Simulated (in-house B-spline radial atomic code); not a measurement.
Ionisation energies with and without relativity, with size and susceptibility from the Dirac run. Dirac energy differences include first-order Breit, QED and recoil terms. NIST's values go from ground level to ground level; the uncertainty of those that are theory runs from under 0.1 % in few-electron ions to several per cent in heavy many-electron ones. Computed with an all-electron radial atomic-structure program (B-spline basis): non-relativistic Hartree-Fock and Dirac-Hartree-Fock, averages of the configuration (point nuclei without relativity, finite nuclei with it).

Some pairs differ by more than the removed electron.

| ion | configuration | configuration after | ionisation non-relativistic (eV) | ionisation Dirac Breit and QED (eV) | tabulated value (eV) | radius at density 0.001 (bohr) | diamagnetic susceptibility (10⁻⁶ cm³/mol) |
| --- | --- | --- | --- | --- | --- | --- | --- |
| Al+ | [Ne] 3s2 | [Ne] 3s1 | 17.523 | 17.551 | 18.82855 | 3.938 | -13.641 |
| Sc+ | [Ar] 3d1 4s1 | [Ar] 3d1 | 12.017 | 12.076 | 12.79977 | 4.299 | -24.122 |
| Cr+ | [Ar] 3d5 | [Ar] 3d4 | 13.580 | 13.471 | 16.48631 | 3.498 | -17.14 |
| Rb+ | [Ar] 3d10 4s2 4p6 | [Ar] 3d10 4s2 4p5 | ? | ? | ? | ? | ? |
| Tc+ | [Kr] 4d5 5s1 | [Kr] 4d5 | ? | ? | ? | ? | ? |
| Ce+ | [Xe] 4f1 5d2 | [Xe] 4f2 | 8.793 | 10.956 | 10.956 | 4.399 | -47.289 |
| Pr+ | [Xe] 4f3 6s1 | [Xe] 4f3 | ? | ? | ? | ? | ? |
| Sm+ | [Xe] 4f6 6s1 | [Xe] 4f6 | 9.768 | 10.252 | 11.078 | 4.584 | -47.434 |
| Dy+ | [Xe] 4f10 6s1 | [Xe] 4f10 | 10.157 | 10.764 | 11.647 | 4.486 | -43.902 |
| Yb+ | [Xe] 4f14 6s1 | [Xe] 4f14 | 10.518 | 11.269 | 12.17919 | 4.396 | -40.838 |
| Ac+ | [Rn] 7s2 | [Rn] 7s1 | 9.565 | 10.542 | 11.75 | 5.243 | -72.046 |
| Rf+ | [Rn] 5f14 6d1 7s2 | [Rn] 5f14 7s2 | 16.216 | 12.842 | 14.35 | 4.643 | -57.615 |

Fill in the row of Rb+.

ionisation non-relativistic (eV): 26.556; ionisation Dirac Breit and QED (eV): 26.570; tabulated value (eV): 27.28954; radius at density 0.001 (bohr): 3.629; diamagnetic susceptibility (10⁻⁶ cm³/mol): -24.897.

Fill in the row of Tc+.

ionisation non-relativistic (eV): 13.076; ionisation Dirac Breit and QED (eV): 13.508; tabulated value (eV): 15.26; radius at density 0.001 (bohr): 4.252; diamagnetic susceptibility (10⁻⁶ cm³/mol): -34.398.

Fill in the row of Pr+.

ionisation non-relativistic (eV): 9.445; ionisation Dirac Breit and QED (eV): 9.844; tabulated value (eV): 10.631; radius at density 0.001 (bohr): 4.666; diamagnetic susceptibility (10⁻⁶ cm³/mol): -50.448.

Time and hardware: 48 timed runs behind this needed 0.03 to 3.6 s of wall time each (median 0.48 s), on one thread (processor not recorded).
